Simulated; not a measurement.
Q: Species: Am2+. Configuration: [Rn] 5f7 (the NIST ground configuration). All-electron calculation, Dirac Kohn-Sham, BLYP, spin-unpolarised, spherical densities, finite nucleus; open shells fill j = l - 1/2 first; Fermi nuclear charge, rms radius 5.9048 fm. Program: a radial shooting solver on a logarithmic mesh with Libxc functionals. Some entries of the table are withheld. Estimate them.

orbital  occ.  eigenvalue (hartree)  <r^2> (bohr^2)
1s1/2       2             -4597.335       0.0002391
2s1/2       2             -869.6101        0.003502
2p1/2       2             -840.5933        0.002391
2p3/2       4             -675.3981        0.003552
3s1/2       2             -222.0831         0.02267
3p1/2       2             -208.6136         0.02027
3p3/2       4             -170.2321         0.02635
3d3/2       4             -148.7233         0.01969
3d5/2       6             -141.0762         0.02130
4s1/2       2             -57.93148          0.1044
4p1/2       2             -51.75219          0.1036
4p3/2       4             -41.58330          0.1304
4d3/2       4             -31.70706             (1)
4d5/2       6             -29.85641             (2)
4f5/2       6             -16.85484          0.1282
4f7/2       8             -16.35932          0.1322
5s1/2       2                   (3)          0.4397
5p1/2       2             -10.88674          0.4739
5p3/2       4              -8.38521          0.5973
5d3/2       4              -4.75747          0.7451
5d5/2       6              -4.38558          0.7980
6s1/2       2              -2.33854           2.164
6p1/2       2              -1.62475           2.728
6p3/2       4              -1.23498           3.702
5f5/2       6              -0.59133           2.172
5f7/2       1              -0.54885           2.353
7s1/2       0              -0.54856           13.29
6d3/2       0                   (4)           8.560
6d5/2       0                   (5)           9.342

A: 
(1) 4d3/2 <r^2> (bohr^2): 0.1287
(2) 4d5/2 <r^2> (bohr^2): 0.1370
(3) 5s1/2 eigenvalue (hartree): -13.35387
(4) 6d3/2 eigenvalue (hartree): -0.49784
(5) 6d5/2 eigenvalue (hartree): -0.47362

Cost: the calculation behind this needed 0.19 s on one thread of Arm Neoverse V2. The host was shared, so the time is rough.
